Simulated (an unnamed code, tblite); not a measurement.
Species of one formula, C10H14CoF2O4⁻ (singlet), each relaxed with r2SCAN-D4/def2-SVP in the unnamed code.

The xTB rows come from tblite. Correlated methods freeze 21 core orbitals; core or outer-core shells of Co are correlated, in sets that lack core-valence functions. Single mean-field runs in def2-TZVP are fitted with def2-universal-jkfit.

Run but left out: HF/STO-3G (A: restricted singlet, unstable in another Hartree–Fock run and untested here); HF/def2-TZVP, MP2/def2-TZVP (A: restricted singlet, unstable towards broken spin symmetry).

A: The restricted singlet is unstable towards broken spin symmetry in Hartree–Fock (as tested in another run); at PBE-D4/def2-SVP, PBE-D4/def2-TZVP, r2SCAN-D4/def2-TZVP, PBE0-D4/def2-SVP and others this wasn't settled. At PBE-D4/def2-SVP the highest occupied level of the charge -1 singlet lies above zero (up to 0.42 eV). The electron is either unbound and held by the finite basis, or the level is raised by self-interaction error. B: The restricted singlet is unstable towards broken spin symmetry in Hartree–Fock (as tested in another run); at PBE-D4/def2-SVP, PBE-D4/def2-TZVP, r2SCAN-D4/def2-TZVP, PBE0-D4/def2-SVP and others this wasn't settled. At PBE-D4/def2-SVP the highest occupied level of the charge -1 singlet lies above zero (up to 0.25 eV). The electron is either unbound and held by the finite basis, or the level is raised by self-interaction error.

Other spin states weren't relaxed.

A: trans-[CoF2(acac)2]- (C₁₀H₁₄CoF₂O₄⁻)

B: cis-[CoF2(acac)2]- (C10H14CoF2O4⁻)

Estimate their order by electronic energy at PBE0-D4/def2-TZVP, counted from the lowest.

A (0.00) < B (0.07), in eV.

Do the other levels pick the same lowest one?

Not GFN2-xTB, PBE-D4/def2-SVP, PBE0-D4/def2-SVP. Energies above each level's lowest (eV):

```tsv
level	A	B
GFN1-xTB	0.00	0.00
GFN2-xTB	0.01	0.00
PBE-D4/def2-SVP	0.04	0.00
PBE-D4/def2-TZVP	0.00	0.06
r2SCAN-D4/def2-TZVP	0.00	0.07
PBE0-D4/def2-SVP	0.02	0.00
PBE0-D4/def2-TZVP	0.00	0.07
RPA@PBE/def2-TZVP	0.00	0.06
```
Point groups (tolerance 0.1 Å): A not assigned, B C2. A and B have the same bonds, so they are conformers or stereoisomers.

Run times (inputs of 31 atoms), wall time on AMD EPYC 7R13: r2SCAN-D4/def2-TZVP single point in the unnamed code (2 runs), 7.5 to 12 s each on one NVIDIA H100 GPU, with 2 threads. The times give a sense of scale. The hosts and some GPUs were shared with other jobs. The unnamed code was a development build.
